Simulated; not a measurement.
CH$_{6}$F$_{2}$SiSn, SMILES `F[SiH2][CH2][SnH2][F]`, relaxed with RKS PBE0-D4/def2-TZVP from a PBE-D4/def2-SVP geometry. The force threshold is 0.005 eV/Å; the program also tests the step.

Total charge 0; spin multiplicity 1. Sn takes the def2 core potential.

Start:

```xyz
11

F    -1.113    0.585    2.818
Si   -0.901   -0.181    1.379
C     0.375    0.726    0.353
Sn    0.624   -0.151   -1.618
F     1.227   -1.993   -1.279
H    -2.221   -0.169    0.659
H    -0.458   -1.585    1.662
H     1.375    0.721    0.835
H     0.073    1.783    0.193
H     1.891    0.585   -2.533
H    -0.869   -0.321   -2.470
```

(1) By how much does the energy fall, and how many steps does the optimiser take? (Estimate.)

(2) Which bonds change most? (An estimate is asked.)

(3) Give the relaxed structure. (Best estimate.)

## Answers

(1) The calculation gave: 10.70 kJ/mol, in 30 steps, 1 of them rejected.

(2) Computed: C3–Sn4 from 2.171 to 2.130 Å; F1–Si2 from 1.644 to 1.606 Å; Sn4–F5 from 1.967 to 1.935 Å; Sn4–H10 from 1.728 to 1.703 Å.

(3) Computed: 
```xyz
11

F    -0.970    0.476    2.786
Si   -0.658   -0.319    1.427
C     0.151    0.857    0.236
Sn    0.622   -0.077   -1.620
F    -0.013   -1.881   -1.330
H    -1.953   -0.806    0.900
H     0.249   -1.436    1.774
H     1.077    1.246    0.668
H    -0.514    1.701    0.036
H     2.287   -0.250   -1.928
H    -0.279    0.489   -2.949
```

Wall-clock time of a run on this molecule (11 atoms): PBE0-D4/def2-TZVP relaxation, 38 s. It ran on one NVIDIA H100 GPU, with 2 threads of AMD EPYC 7R13. The host and GPU were shared, so the time is rough. The program was a development build.
